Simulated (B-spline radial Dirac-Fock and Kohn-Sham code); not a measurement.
Two-hole binding energies of Hs

System: atomic hassium, [Rn] 5f14 6d7 7s1 (not the ground configuration).

The run's input, task.json:

```json
{"items": [{
  "Z": 108,
  "q": 0,
  "cfg": [[1, 0, 2], [2, 0, 2], [2, 1, 6], [3, 0, 2], [3, 1, 6], [3, 2, 10], [4, 0, 2], [4, 1, 6], [4, 2, 10], [4, 3, 14], [5, 0, 2], [5, 1, 6], [5, 2, 10], [5, 3, 14], [6, 0, 2], [6, 1, 6], [6, 2, 7], [7, 0, 1]],
  "A": 269,
  "rrms": 5.9666,
  "do": ["binding", "quiet", "double"]
}]}
```

Command: `python xray_run.py task.json out`

Method: Dirac-Fock ΔSCF + Breit + QED. Computed with a radial finite-basis atomic code. U is the two-hole binding energy less the two single-hole energies, the effective repulsion of the holes after relaxation. Each two-hole energy is an average over J within one jj subconfiguration.

| holes | E(a) (eV) | E(b) (eV) | E(ab) (eV) | U (eV) |
| --- | --- | --- | --- | --- |
| 1s⁻¹ 2p1/2⁻¹ | 173034.6 | 33710.8 | 207661.0 | 915.6 |
| 1s⁻¹ 3p1/2⁻¹ | 173034.6 | 8808.2 | 182115.3 | 272.6 |
| 2s⁻² | 34768.5 | 34768.5 | 69975.7 | 438.7 |
| 2s⁻¹ 2p3/2⁻¹ | 34768.5 | 24993.3 | 60112.0 | 350.2 |
| 2p1/2⁻¹ 3s⁻¹ | 33710.8 | 9299.7 | ? | ? |
| 2s⁻¹ 3p3/2⁻¹ | 34768.5 | 6703.7 | 41622.7 | 150.5 |
| 2p1/2⁻¹ 3d3/2⁻¹ | 33710.8 | 5957.6 | 39841.5 | 173.1 |
| 2p3/2⁻¹ 3p1/2⁻¹ | 24993.3 | 8808.2 | 33985.5 | 184.0 |
| 2p3/2⁻¹ 3d5/2⁻¹ | 24993.3 | 5585.0 | 30733.4 | 155.1 |
| 3d3/2⁻² | 5957.6 | 5957.6 | 12041.5 | 126.2 |
| 4d3/2⁻¹ 4d5/2⁻¹ | 1445.3 | 1345.4 | 2833.2 | 42.4 |
| 4d5/2⁻² | 1345.4 | 1345.4 | 2732.0 | 41.1 |
| 4f5/2⁻¹ 4f7/2⁻¹ | 868.3 | 840.1 | 1754.5 | 46.1 |
| 4f7/2⁻² | 840.1 | 840.1 | 1724.8 | 44.6 |

Q: Give the missing two-hole energy and U.

A: E(ab) = 43189.8 eV and U = 179.3 eV.
